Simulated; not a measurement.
Reactions of FH$_{3}$O$_{3}$Si (`O[Si](O)(O)F`).

Program: an electronic-structure code. Geometries: PBE0-D4/def2-TZVP. ΔE: electronic, gas phase. CCSD(T)/CBS is the MP2 limit (def2-TZVPP, def2-QZVPP) plus CCSD(T) − MP2 in def2-TZVPP, frozen cores. This one scheme is used for every species. DFT in def2-TZVPP. def2 core potentials past Kr. For Ge, Se, Zr outer-core shells are correlated without core-valence functions, which leaves a few kJ/mol of doubt a bond. Scalar relativity is left out up to krypton. One conformer a species, not always the lowest.

| reaction | CCSD(T)/CBS(def2) (kcal/mol) |
| --- | --- |
| `O[Si](O)(O)F` + `OC[SiH2]Cl` → `O[Si](O)(F)C[SiH2]Cl` + `OO` | ? |
| `O[Si](O)(O)F` + `F[SiH2]BC[SiH3]` → `O[Si](O)(F)[SiH2]F` + `OBC[SiH3]` | -5.6 |
| `O[Si](O)(O)F` + `[OH][Zr]([F])([F])[SeH]` → `O[Si](O)(F)F` + `[OH][Zr]([OH])([F])[SeH]` | 0.8 |
| `O[Si](O)(O)F` + `C=C` → `C=C[Si](O)(O)F` + H₂O | 25.1 |
| `O[Si](O)(O)F` + `[OH][GeH]([SH])[SeH]` → `O[Si](O)(O)[SeH]` + `[OH][GeH]([F])[SH]` | 21.3 |

Fill in the missing values. (Estimate.)

The program gave: `O[Si](O)(O)F` + `OC[SiH2]Cl` → `O[Si](O)(F)C[SiH2]Cl` + `OO`: +76.9 kcal/mol.

Largest T1 diagnostic: 0.016, for `[OH][Zr]([F])([F])[SeH]`.

Wall-clock times of runs on species here: CCSD(T)/def2-TZVPP single point (16 runs), 0.3 s to 7.6 min each. They ran on 2 to 4 threads of various AMD EPYC, Arm Neoverse and Intel Xeon processors (where recorded), plus one NVIDIA H100 GPU for 2 of the runs. Some shared hosts and GPUs; development build.
